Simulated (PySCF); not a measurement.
Gas-phase XPS of `CCO[C@H](CC)C(F)F`, computed

Compound: C6H12F2O.
Structure used (PBE0-D3(BJ)/def2-SVP), in Å, numbered top down from 1:
```xyz
21
C6H12F2O angstrom
C      2.7565   -0.6818   -0.5670
C      1.6315   -0.4382    0.4078
O      0.5603    0.1541   -0.2910
C     -0.5918    0.4325    0.4548
C     -1.8118    0.2103   -0.4242
C     -1.9287   -1.2275   -0.8982
C     -0.5221    1.8631    0.9618
F      0.5232    2.0134    1.8104
F     -1.6472    2.1727    1.6462
H      3.6130   -1.1494   -0.0595
H      3.0921    0.2664   -1.0125
H      2.4290   -1.3449   -1.3813
H      1.9664    0.2139    1.2333
H      1.2973   -1.3933    0.8613
H     -0.6537   -0.2228    1.3477
H     -1.7354    0.8882   -1.2919
H     -2.7070    0.5137    0.1401
H     -2.0471   -1.9195   -0.0489
H     -2.7965   -1.3601   -1.5607
H     -1.0258   -1.5232   -1.4513
H     -0.3971    2.5826    0.1334
```

Computed with delta-SCF UKS SCAN, pcX-2 on the ionised atom, pcseg-1 elsewhere, spin-free X2C in PySCF 2.14.0. These are vertical core ionisation energies against the vacuum level, from separate self-consistent calculations with and without the core hole.

Task: Give the core binding energies atom by atom.

Result: 
| atom(s) | bonded to | level | binding energy (eV) | above the level's lowest (eV) | count |
| --- | --- | --- | --- | --- | --- |
| C6 | C and 3 H | C 1s | 290.67 | 0.00 | 1 |
| C1 | C and 3 H | C 1s | 290.77 | +0.10 | 1 |
| C5 | 2 C and 2 H | C 1s | 290.82 | +0.15 | 1 |
| C2 | O, C and 2 H | C 1s | 292.12 | +1.45 | 1 |
| C4 | O, 2 C and H | C 1s | 292.33 | +1.66 | 1 |
| C7 | 2 F, C and H | C 1s | 295.35 | +4.68 | 1 |
| O3 | 2 C | O 1s | 538.39 | 0.00 | 1 |
| F8 | C | F 1s | 693.06 | 0.00 | 1 |
| F9 | C | F 1s | 693.12 | +0.06 | 1 |

Lowest listed C 1s: C6, bonded to C and 3 H. Highest, 4.68 eV above it: C7, bonded to 2 F, C and H. Summing the Pauling electronegativity differences to the bonded atoms, each weighted by its formal bond order, gives -1.05 for the lowest site and +2.51 for the highest; no listed site has a larger sum than the highest.

The 2 F 1s values lie within 0.06 eV of each other; Gaussian lines of 0.5 eV full width would blend them into one maximum.

Task: Which photon wavelength matches the C 1s of C1 threshold?

Result: λ = hc/E = 12398.42 eV Å / 290.77 eV = 42.640 Å.

Task: Give the binding energy of C 1s of C1 in hartree and in kJ/mol.

Result: 290.77 eV = 10.6856 Eh = 28055 kJ/mol.

The structure is a single PBE0-D3(BJ)/def2-SVP conformer in the gas phase; no vibrational or solvent corrections.

The PySCF run behind this (21 atoms in its input) took 5.5 min of wall time on one thread of Arm Neoverse N1, with a peak memory of 0.69 GiB. The host was shared, so the time is rough.
